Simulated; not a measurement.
Values are calculated unless marked as measured or tabulated.
Correlation energies from several functionals, in hartree. Species: Rf2+ [Rn] 5f14 7s2; Mg [Ne] 3s2; F2+ [He] 2s2 2p3; Tl2+ [Xe] 4f14 5d10 6s1; Mg11+ 1s1. Code: a radial shooting solver on a logarithmic mesh with Libxc functionals. Model: non-relativistic Kohn-Sham, exchange-only PBE, spin-polarised, spherical densities, point nucleus. Every spin shell is full or empty, so the densities are truly spherical. Functionals are evaluated on that one density, not self-consistently.

functional     Rf2+        Mg       F2+     Tl2+       Mg11+
PW92        -11.118  -0.88652  -0.48613  -8.3440   -0.052369
VWN5        -11.161  -0.89063  -0.48895  -8.3782   -0.052288
PZ          -11.133  -0.88393  -0.47801  -8.3505   -0.052858
PBE         -6.6907  -0.40739  -0.19366  -4.9132  -0.0061303
PBEsol      -7.4465  -0.48189  -0.23410  -5.4951  -0.0087141
LYP         -5.7068  -0.46019  -0.21819  -4.3353           0
P86         -7.4916  -0.46200  -0.21367  -5.5140  -0.0091752
PW91        -7.1577  -0.44701  -0.21738  -5.2711  -0.0094752
OP (B88)    -5.6221  -0.44292  -0.22013  -4.2569           0
TPSS        -6.6883  -0.41205  -0.19910  -4.9097           0
revTPSS     -6.7357  -0.42551  -0.20643  -4.9487           0
SCAN        -6.7660  -0.41010  -0.19573  -4.9378           0
r2SCAN      -6.7691  -0.41321  -0.19706  -4.9518           0
B95         -8.3961  -0.46783  -0.22152  -6.1031           0
Tao-Mo      -6.5733  -0.36729  -0.16720  -4.8048           0

Cost: 5 timed runs behind this took 0.05 to 0.36 s of wall time each (median 0.13 s), on one thread (processor not recorded).
